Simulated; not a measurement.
Born–Oppenheimer molecular dynamics of CH₉AlFNO (14 atoms, charge 0, multiplicity 1). It starts from a rough guess of a transition structure, not a stationary point.

Level of theory: UKS r2SCAN/STO-3G.

```
ensemble                      : NVE (velocity Verlet)
time step                     : 0.5 fs
steps asked                   : 150
starting velocities drawn for : 100 K
seed                          : 987630
```

Frames 1 fs apart, positions in Å, forces in eV/Å.

Velocities at 60 fs (Å/ps):

```
Al 1.80 -3.78 1.81
H -29.82 14.96 58.33
C 0.87 -0.72 1.83
O -8.89 6.77 -6.04
H 37.46 -23.28 -9.52
F -1.40 -1.69 -6.73
H 1.57 -18.37 -16.35
N 1.88 1.90 6.67
H 2.85 23.55 4.93
H 16.00 -5.22 10.83
H -0.12 -3.32 5.55
H 9.72 26.15 -4.44
H 21.71 15.56 10.63
H 23.47 -22.12 -0.23
```

```xyz
14
Properties=species:S:1:pos:R:3:forces:R:3 time_fs=60 energy_less_start_eV=-0.665 T=528
Al -0.367 -0.225 -0.840 -4.89 1.77 1.18
H 0.982 0.041 -0.794 3.68 -0.01 -0.29
C -1.270 -1.751 -0.032 0.15 2.11 0.56
O -1.236 0.664 -2.059 0.93 -1.09 0.69
H 0.095 1.236 0.898 2.74 0.95 1.67
F -0.852 1.303 0.621 -1.26 -2.18 -2.38
H 1.532 0.450 0.299 0.94 -1.16 0.17
N 1.615 1.039 1.166 0.30 1.12 2.18
H -0.751 -1.953 0.906 0.02 -0.56 0.16
H -1.351 -2.645 -0.614 0.07 -0.91 -0.48
H -2.293 -1.441 0.261 0.39 -0.23 -0.24
H -1.776 -0.201 -2.068 -1.85 0.10 -1.37
H 2.405 1.736 0.940 -1.03 -0.75 0.73
H 1.867 0.512 2.107 -0.20 0.83 -2.60
14
Properties=species:S:1:pos:R:3:forces:R:3 time_fs=61 energy_less_start_eV=-0.672 T=533
Al -0.366 -0.228 -0.838 -5.48 2.11 0.89
H 0.971 0.056 -0.737 3.88 -0.06 -0.42
C -1.269 -1.751 -0.030 0.23 1.95 0.50
O -1.245 0.670 -2.064 1.81 -0.45 0.99
H 0.143 1.217 0.896 0.74 1.19 1.21
F -0.853 1.301 0.614 0.73 -2.41 -1.86
H 1.539 0.427 0.284 1.06 -0.32 0.98
N 1.617 1.041 1.174 0.74 0.58 1.18
H -0.748 -1.932 0.911 0.04 -0.60 0.15
H -1.335 -2.655 -0.606 0.05 -0.79 -0.35
H -2.291 -1.445 0.265 0.33 -0.23 -0.29
H -1.776 -0.176 -2.079 -2.41 -0.79 -1.38
H 2.421 1.747 0.954 -1.44 -1.07 0.72
H 1.889 0.494 2.095 -0.27 0.90 -2.32
14
Properties=species:S:1:pos:R:3:forces:R:3 time_fs=62 energy_less_start_eV=-0.868 T=657
Al -0.367 -0.231 -0.836 -4.91 2.66 0.81
H 0.995 0.070 -0.684 2.87 -0.42 -0.73
C -1.268 -1.750 -0.028 0.49 1.29 0.27
O -1.252 0.676 -2.070 2.06 -0.50 1.14
H 0.199 1.210 0.906 -0.85 1.33 0.80
F -0.855 1.297 0.606 2.34 -2.63 -1.47
H 1.555 0.401 0.279 1.00 0.38 1.39
N 1.619 1.044 1.182 0.76 0.14 0.08
H -0.745 -1.917 0.918 0.00 -0.59 0.07
H -1.318 -2.672 -0.600 0.04 -0.29 -0.03
H -2.287 -1.452 0.267 0.11 -0.18 -0.29
H -1.798 -0.157 -2.103 -2.29 -0.86 -1.27
H 2.424 1.749 0.975 -1.40 -0.93 0.57
H 1.909 0.484 2.061 -0.21 0.61 -1.33
14
Properties=species:S:1:pos:R:3:forces:R:3 time_fs=63 energy_less_start_eV=-1.080 T=792
Al -0.370 -0.233 -0.833 -3.79 3.23 0.89
H 1.047 0.080 -0.639 1.32 -0.93 -1.22
C -1.266 -1.747 -0.025 0.85 0.45 0.03
O -1.259 0.682 -2.074 1.59 -1.31 1.10
H 0.246 1.216 0.923 -1.73 1.26 0.47
F -0.855 1.293 0.597 3.28 -2.73 -1.23
H 1.581 0.378 0.287 0.78 0.87 1.37
N 1.622 1.047 1.190 0.28 -0.02 -0.92
H -0.741 -1.908 0.926 -0.07 -0.55 -0.05
H -1.301 -2.691 -0.595 0.02 0.31 0.30
H -2.281 -1.460 0.266 -0.19 -0.11 -0.23
H -1.842 -0.147 -2.140 -1.44 -0.06 -1.01
H 2.413 1.742 1.001 -0.93 -0.35 0.29
H 1.927 0.481 2.014 0.01 -0.07 0.21
14
Properties=species:S:1:pos:R:3:forces:R:3 time_fs=64 energy_less_start_eV=-1.139 T=831
Al -0.374 -0.233 -0.830 -2.69 3.65 0.99
H 1.112 0.081 -0.605 -0.08 -1.36 -1.68
C -1.264 -1.744 -0.022 1.17 -0.27 -0.09
O -1.264 0.688 -2.078 0.75 -2.29 0.89
H 0.278 1.233 0.945 -2.10 1.00 0.16
F -0.853 1.286 0.587 3.75 -2.70 -1.07
H 1.614 0.364 0.307 0.45 1.11 0.96
N 1.625 1.050 1.198 -0.65 -0.07 -1.49
H -0.739 -1.903 0.933 -0.15 -0.47 -0.15
H -1.284 -2.708 -0.587 -0.01 0.78 0.51
H -2.277 -1.470 0.262 -0.44 -0.04 -0.17
H -1.900 -0.137 -2.186 -0.25 0.97 -0.59
H 2.394 1.731 1.030 -0.06 0.57 -0.05
H 1.946 0.476 1.969 0.32 -0.88 1.76
14
Properties=species:S:1:pos:R:3:forces:R:3 time_fs=65 energy_less_start_eV=-1.110 T=814
Al -0.379 -0.233 -0.827 -1.82 3.83 1.02
H 1.176 0.069 -0.587 -1.08 -1.59 -1.92
C -1.261 -1.741 -0.020 1.26 -0.67 -0.04
O -1.269 0.691 -2.081 -0.01 -2.90 0.61
H 0.290 1.260 0.968 -2.17 0.59 -0.16
F -0.850 1.279 0.577 3.92 -2.54 -0.91
H 1.652 0.360 0.337 0.09 1.09 0.25
N 1.628 1.052 1.204 -1.49 -0.38 -1.11
H -0.737 -1.904 0.939 -0.20 -0.37 -0.19
H -1.267 -2.717 -0.575 -0.05 0.98 0.52
H -2.277 -1.479 0.257 -0.51 -0.02 -0.13
H -1.960 -0.117 -2.237 0.81 1.67 -0.12
H 2.374 1.726 1.059 0.86 1.49 -0.32
H 1.967 0.463 1.941 0.40 -1.18 2.49
14
Properties=species:S:1:pos:R:3:forces:R:3 time_fs=66 energy_less_start_eV=-1.176 T=857
Al -0.385 -0.231 -0.823 -1.16 3.79 0.92
H 1.230 0.043 -0.587 -1.72 -1.57 -1.87
C -1.257 -1.738 -0.017 1.07 -0.70 0.15
O -1.274 0.693 -2.084 -0.46 -2.99 0.37
H 0.281 1.293 0.990 -2.03 0.13 -0.45
F -0.844 1.270 0.566 3.86 -2.28 -0.73
H 1.690 0.366 0.369 -0.21 0.83 -0.62
N 1.630 1.055 1.210 -1.51 -0.87 0.21
H -0.738 -1.908 0.943 -0.22 -0.25 -0.15
H -1.250 -2.718 -0.557 -0.07 0.86 0.32
H -2.282 -1.490 0.251 -0.36 -0.05 -0.13
H -2.012 -0.082 -2.290 1.49 1.86 0.30
H 2.363 1.736 1.085 1.25 1.83 -0.37
H 1.991 0.439 1.936 0.07 -0.58 2.03
14
Properties=species:S:1:pos:R:3:forces:R:3 time_fs=67 energy_less_start_eV=-1.359 T=974
Al -0.391 -0.227 -0.819 -0.68 3.57 0.67
H 1.268 0.001 -0.605 -2.09 -1.34 -1.61
C -1.252 -1.737 -0.014 0.65 -0.38 0.46
O -1.279 0.693 -2.087 -0.48 -2.61 0.27
H 0.253 1.327 1.007 -1.70 -0.32 -0.68
F -0.837 1.260 0.555 3.58 -1.96 -0.56
H 1.727 0.380 0.395 -0.38 0.44 -1.38
N 1.631 1.056 1.216 -0.61 -0.94 1.69
H -0.741 -1.914 0.946 -0.20 -0.13 -0.03
H -1.234 -2.710 -0.537 -0.08 0.45 -0.04
H -2.291 -1.500 0.243 -0.05 -0.10 -0.14
H -2.051 -0.030 -2.340 1.72 1.57 0.61
H 2.362 1.762 1.107 0.80 1.26 -0.22
H 2.016 0.410 1.949 -0.47 0.49 0.96
14
Properties=species:S:1:pos:R:3:forces:R:3 time_fs=68 energy_less_start_eV=-1.554 T=1099
Al -0.398 -0.222 -0.815 -0.37 3.21 0.31
H 1.286 -0.053 -0.638 -2.28 -0.96 -1.24
C -1.246 -1.735 -0.011 0.14 0.13 0.78
O -1.284 0.692 -2.090 0.00 -1.85 0.38
H 0.208 1.358 1.018 -1.13 -0.67 -0.77
F -0.827 1.249 0.544 3.01 -1.62 -0.47
H 1.760 0.398 0.408 -0.41 0.13 -1.74
N 1.631 1.058 1.223 0.52 -0.51 2.56
H -0.745 -1.921 0.949 -0.15 -0.02 0.13
H -1.218 -2.698 -0.516 -0.06 -0.12 -0.48
H -2.300 -1.511 0.235 0.27 -0.15 -0.15
H -2.073 0.037 -2.384 1.43 0.88 0.73
H 2.369 1.800 1.128 -0.08 0.16 0.00
H 2.037 0.386 1.972 -0.89 1.38 -0.03
14
Properties=species:S:1:pos:R:3:forces:R:3 time_fs=69 energy_less_start_eV=-1.694 T=1189
Al -0.404 -0.217 -0.811 -0.27 2.75 -0.15
H 1.282 -0.117 -0.684 -2.28 -0.52 -0.85
C -1.241 -1.734 -0.008 -0.28 0.57 1.00
O -1.290 0.690 -2.092 1.01 -0.83 0.77
H 0.153 1.382 1.022 -0.23 -0.85 -0.62
F -0.817 1.237 0.532 2.06 -1.34 -0.57
H 1.789 0.418 0.405 -0.40 0.10 -1.50
N 1.632 1.058 1.232 1.30 -0.04 2.53
H -0.751 -1.929 0.952 -0.10 0.07 0.29
H -1.204 -2.687 -0.501 -0.02 -0.61 -0.85
H -2.306 -1.524 0.224 0.49 -0.16 -0.12
H -2.082 0.113 -2.421 0.61 -0.09 0.59
H 2.376 1.839 1.148 -0.84 -0.85 0.16
H 2.049 0.375 1.995 -1.06 1.80 -0.67
14
Properties=species:S:1:pos:R:3:forces:R:3 time_fs=70 energy_less_start_eV=-1.765 T=1235
Al -0.411 -0.210 -0.806 -0.38 2.25 -0.64
H 1.256 -0.185 -0.737 -2.08 -0.09 -0.51
C -1.236 -1.732 -0.003 -0.51 0.66 1.03
O -1.294 0.686 -2.094 2.29 0.16 1.35
H 0.097 1.399 1.020 1.01 -0.80 -0.14
F -0.805 1.225 0.520 0.71 -1.22 -0.96
H 1.814 0.439 0.388 -0.41 0.32 -0.72
N 1.633 1.059 1.243 1.54 0.22 1.68
H -0.759 -1.936 0.959 -0.06 0.14 0.38
H -1.189 -2.682 -0.493 0.03 -0.75 -1.00
H -2.308 -1.538 0.213 0.52 -0.14 -0.06
H -2.085 0.187 -2.453 -0.48 -1.03 0.25
H 2.375 1.870 1.170 -1.21 -1.45 0.23
H 2.052 0.380 2.012 -0.96 1.73 -0.89
14
Properties=species:S:1:pos:R:3:forces:R:3 time_fs=71 energy_less_start_eV=-1.792 T=1253
Al -0.418 -0.202 -0.802 -0.70 1.73 -1.08
H 1.211 -0.254 -0.795 -1.65 0.29 -0.24
C -1.230 -1.729 0.002 -0.51 0.31 0.85
O -1.298 0.684 -2.095 3.15 0.72 1.78
H 0.049 1.408 1.016 2.34 -0.58 0.55
F -0.793 1.212 0.508 -0.74 -1.23 -1.54
H 1.835 0.463 0.364 -0.47 0.58 0.27
N 1.636 1.060 1.255 1.23 0.42 0.30
H -0.766 -1.942 0.969 -0.06 0.18 0.37
H -1.174 -2.683 -0.495 0.08 -0.44 -0.87
H -2.304 -1.554 0.201 0.35 -0.10 0.03
H -2.093 0.252 -2.482 -1.21 -1.53 0.01
H 2.362 1.888 1.194 -1.19 -1.53 0.24
H 2.045 0.402 2.021 -0.63 1.19 -0.66
```

Of the whole run (75 fs, mean temperature of the second half 972 K): The conserved energy stayed within 0.86 meV per atom of its start (net change -0.12 meV per atom), so the integration is sound. The kinetic energy rose, since the run started high on the potential surface and went downhill. It ends in pieces (CH6AlFO + H3N), so much of that is their flight and rotation, not heat. A run of 0.075 ps of so small a system gives no equilibrium averages. The orbitals were unrestricted but ended closed-shell. Limits of this set-up: minimal basis.

Time of the run: 9.7 min on 1 thread of Intel(R) Xeon(R) 6975P-C (Granite Rapids), on a shared host, peak memory 0.2 GiB.
